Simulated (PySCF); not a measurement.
C8H13OP.
Cartesian coordinates in Å at the GFN2-xTB level; atoms count from 1:
```
atom  x, y, z in Å
C1    -3.2736    0.8504   -0.2782
C2    -2.7791   -0.4921   -0.6889
C3    -1.5989   -0.9979   -0.3530
P4    -0.4002   -0.1305    0.7109
C5     0.4409    0.8969   -0.6015
C6     1.8031    1.3666   -0.0864
C7     2.7289    0.1903    0.1291
O8     3.7546    0.0509   -0.4878
C9     2.2564   -0.8100    1.1598
C10    0.9259   -1.4353    0.7331
H11   -2.5952    1.2962    0.4483
H12   -4.2673    0.7701    0.1609
H13   -3.3491    1.5074   -1.1450
H14   -3.4516   -1.0672   -1.3157
H15   -1.3184   -1.9941   -0.6744
H16   -0.1882    1.7609   -0.8274
H17    0.5586    0.3103   -1.5174
H18    2.2645    2.0504   -0.8029
H19    1.6706    1.8890    0.8650
H20    3.0205   -1.5821    1.2772
H21    2.1265   -0.2964    2.1159
H22    0.6398   -2.2144    1.4448
H23    1.0267   -1.8924   -0.2563
```

Definitions: NICS(0) = −σiso at the ring centroid; NICS(1) = −σiso and NICS(1)zz = −σzz at ±1 Å along the ring normal z. Level: GIAO PBE0/pcSseg-1 (PySCF, non-relativistic, gas phase) on the GFN2-xTB geometry, one conformer.

Ring bond lengths (Å), with Mayer bond orders in brackets: P4–C5 1.867 (0.93), C5–C6 1.530 (1.02), C6–C7 1.512 (0.97), C7–C9 1.512 (0.97), C9–C10 1.531 (1.03), C10–P4 1.861 (0.94).

What do the NICS probes read (ppm)?

| ring | type | NICS(0) | NICS(1), two faces | NICS(1)zz, two faces | rms pucker (Å) | centre to ring atoms, mean (Å) |
| --- | --- | --- | --- | --- | --- | --- |
| P4–C5–C6–C7–C9–C10 | 6-membered ring with P; formal bonds all single | -1.6 | -2.8 / -1.1 | 2.3 / 5.4 | 0.29 | 1.55 |

What can be read from them?

- P4–C5–C6–C7–C9–C10: mean NICS(1)zz 3.8 ppm, deshielded. C5, C6, C9, C10 have four or more neighbours, so the value isn't read as a sign of a π ring current. The two faces differ by 3.1 ppm, so no symmetry operation interchanges them.

At the first NICS(1) probe listed for ring P4–C5–C6–C7–C9–C10, 1 Å off the ring, how large is the induced field along the normal in 1 T applied along it?

NICSzz × B0 = 2.3 ppm × 1 T = 2 μT, along the applied field.

Give the inner angles of the rings and the Hirshfeld charges of the ring atoms.

- P4–C5–C6–C7–C9–C10: P4 94.2° (+0.153 e), C5 109.5° (-0.111 e), C6 110.7° (-0.082 e), C7 114.9° (+0.169 e), C9 110.6° (-0.081 e), C10 109.7° (-0.110 e); sum 649.5° against 720° for a flat convex ring.

What are the shieldings of the ring atoms and their hydrogens in the same run (means over atoms taken as equivalent)?

| atoms | environment | σ isotropic (ppm) | principal values of the symmetric part, first atom (ppm) |
| --- | --- | --- | --- |
| P4 | phosphine phosphorus | 400.5 | 361.2, 397.2, 443.3 |
| C5 (×2) | sp3 carbon bound to phosphorus | 152.7 | 132.3, 155.0, 168.7 |
| C6 (×2) | sp3 carbon next to a carbonyl | 143.5 | 129.0, 132.3, 168.5 |
| C7 | ketone carbonyl carbon | -27.5 | -112.7, -76.2, 106.4 |
| H16 (×4) | methylene hydrogen | 29.74 | 23.9, 29.4, 35.3 |
| H18 (×4) | methylene hydrogen | 29.17 | 25.0, 27.5, 35.3 |

On one thread of an Arm Neoverse V1, shared host, this took 52 s and 1.1 GiB of memory at its peak. This is the whole shielding run at PBE0/pcSseg-1, SCF included.
